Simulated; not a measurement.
Worked example: C3H7Br + CHF2I → C3H7I + CHBrF2

Gas-phase species: C3H7Br `CC(C)Br`, singlet; CHF2I (difluoroiodomethane) `FC(F)I`, singlet; C3H7I (2-iodopropane) `CC(C)I`, singlet; CHBrF2 (bromodifluoromethane) `FC(F)Br`, singlet. The partners trade Br for I; both sit on C, so the bond types are kept.

Shapes, held fixed at every level: PBE0-D4/def2-TZVP. Programs: an electronic-structure code. The zero-point and thermal change to 298 K, harmonic and unscaled (PBE0-D4/def2-TZVP), is +0.1 kJ/mol.

At CCSD(T)/def2-TZVPP; 1 Eh = 2625.50 kJ/mol:

```
species   energy (Eh)
 C3H7Br  -2691.029986
  CHF2I   -535.243658
  C3H7I   -415.460775
 CHBrF2  -2810.816010
```

Task: Work out ΔH(298 K) of the reaction at this level.

Result: 
1. Products less reactants: (-415.460775) + (-2810.816010) − [(-2691.029986) + (-535.243658)] = -0.003141 Eh = -8.2 kJ/mol.
2. With the thermal change: -8.2 + (+0.1) = -8.1 kJ/mol.

Other levels give -11.2 (CCSD(T)/def2-SVP) to -4.7 kJ/mol (B3LYP-D4/def2-TZVPP). No measured value is set beside it here. For atoms past krypton def2 sets carry core potentials with scalar relativity. Relativity is left out for Br. Outer-core shells of Br, I are correlated, in sets that cover them unevenly.

Run times: 32 timed runs behind this (inputs of 5 to 11 atoms) needed 0.6 s to 3.1 min of wall time each (median 3.6 s), on 2 to 4 threads of Arm Neoverse V1 or Arm Neoverse V2 (where recorded). Some hosts were shared, and the program was a development build.
